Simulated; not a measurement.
Ideal-gas functions of CH4BNO, SMILES `BN=CO` at 298.15 K and 1 bar, from a frequency run at PBE0-D4/def2-TZVP.

Molar mass 56.86 g/mol, point group Cs (symmetry number 1), electronic degeneracy 1, moments of inertia 11.839, 109.348, 116.773 u Å². Harmonic wavenumbers (cm⁻¹, unscaled): 123, 225, 483, 598, 607, 925, 977, 987, 994, 1167, 1274, 1315, 1456, 1969, 2559, 2635, 3148, 3798.

Use S(trans) = R[1.5 ln M + 2.5 ln T − 1.1517]; rotational temperatures θ = 24.2544 K / I; S(rot) = R[ln(√π/σ · √(T³/θAθBθC)) + 1.5]; for each mode x = 1.438777 ν̃/T, S = R[x/(eˣ − 1) − ln(1 − e⁻ˣ)] and H = RT x/(eˣ − 1); 1 cm⁻¹ = 0.0119627 kJ/mol; R = 8.31446 J/(mol·K).

**Question.** By hand: the entropy, in J/(mol·K).

**Answer.** Translation 159.2. Rotation: θ = 2.0487, 0.2218, 0.2077 K, giving 98.1. Vibration, mode by mode: 12.77, 8.03, 2.94, 1.90, 1.83, 0.53, 0.43, 0.41, 0.40, 0.20, 0.13, 0.11, 0.06, 0.01, 0.00, 0.00, 0.00, 0.00, in all 29.7. Electronic 0.0. Sum 287.0 J/(mol·K).

**Question.** By hand: H − E and G − E in kJ/mol, counted from the electronic energy.

**Answer.** Zero-point energy ½ × 25240 × 0.0119627 = 151.0; thermal vibration 5.2; translation, rotation and pV give 4 RT = 9.9. H − E = 166.1 kJ/mol, and G − E = 166.1 − 298.15 × 287.0/1000 = 80.5 kJ/mol.

Vibration gives 10 % of the entropy, 12.8 J/(mol·K) of it from the mode under 150 cm⁻¹: soft modes count most, and the harmonic formula is weakest for them. The sum counts one conformer and one mirror image; others add a mixing term.

Wall times of runs on this molecule (8 atoms): PBE0-D4/def2-TZVP relaxation, 36 s; PBE0-D4/def2-TZVP vibrational analysis, 2 min. They ran on 2 threads of Arm Neoverse N1. The hosts were shared, so the times are rough. The program was a development build.
